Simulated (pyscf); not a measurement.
**Hydrogen shift: H₃C–CH₂–NH⁻ -> H₂C⁻–CH₂–NH₂**

Gas phase, singlet surface, charge -1. Bonds broken: H2–C5. Bonds formed: N1–H2. PySCF, gas phase, ωB97X-D3(BJ)/def2-SVPD geometries. MP2 and CC: frozen core, UHF for open shells. ΔMP2 is the change of the MP2 total energy from the triple- to the quadruple-zeta basis.

Transition state (Å):

```xyz
9

N      1.2926     0.7735     0.8104
H      1.0762     0.2124    -0.4173
H      1.3985     1.7917     0.7880
C     -0.1517     0.4294     0.7981
C     -0.2863    -0.2024    -0.6042
H     -0.8130     1.3106     0.9511
H     -0.4098    -0.2860     1.6096
H     -0.9197     0.3880    -1.2976
H     -0.6375    -1.2551    -0.6135
```

One imaginary mode, 1813i cm⁻¹; descent along it reached the two sides named.

```tsv
bond	change	reactant side (Å)	saddle	product side
H2–C5	breaks	1.103	1.436	2.502
N1–H2	forms	2.8	1.367	1.024
```

Electronic energies relative to the reactant's lowest minimum found (kcal/mol):

| level | barrier | reaction energy | reverse barrier |
|---|---|---|---|
| ωB97X-D3(BJ)/def2-TZVPD | 36.3 | +10.3 | 26.0 |
| PBE/def2-TZVPD | 32.2 | +11.2 | 21.0 |
| r²SCAN/def2-TZVPD | 34.3 | +11.0 | 23.3 |
| B3LYP-D3(BJ)/def2-TZVPD | 36.4 | +10.9 | 25.5 |
| PBE0-D3(BJ)/def2-TZVPD | 34.0 | +10.4 | 23.6 |
| M06-2X/def2-TZVPD | 35.4 | +9.7 | 25.7 |
| ωB97M-D3(BJ)/def2-TZVPD | 35.4 | +9.4 | 26.1 |
| HF/def2-TZVPD | 46.6 | +10.6 | 36.0 |
| MP2/def2-QZVPPD | 34.4 | +10.4 | 23.9 |
| CCSD/def2-TZVPPD | 37.5 | +9.7 | 27.8 |
| CCSD(T)/def2-TZVPPD | 35.7 | +9.7 | 25.9 |
| CCSD(T)/def2-TZVPPD + ΔMP2(QZVPPD) | 35.9 | +10.0 | 25.9 |

With CCSD(T)/def2-TZVPPD + ΔMP2(QZVPPD) energies and thermal terms (ideal gas, 1 atm, RRHO with modes under 100 cm⁻¹ raised to 100, one conformer, R ln 2 for rigid chiral ones), in kcal/mol:

| T (K) | ΔH‡ | ΔH | ΔG |
|---|---|---|---|
| 298 | 32.5 | +10.5 | +10.8 |
| 600 | 32.3 | +10.7 | +11.0 |
| 900 | 32.2 | +10.7 | +11.2 |
| 1200 | 31.9 | +10.7 | +11.4 |

This is the saddle that the search found; another between the same sides may lie lower. The CCSD(T) − MP2 part came from the unnamed code, without density fitting, on the same reference.
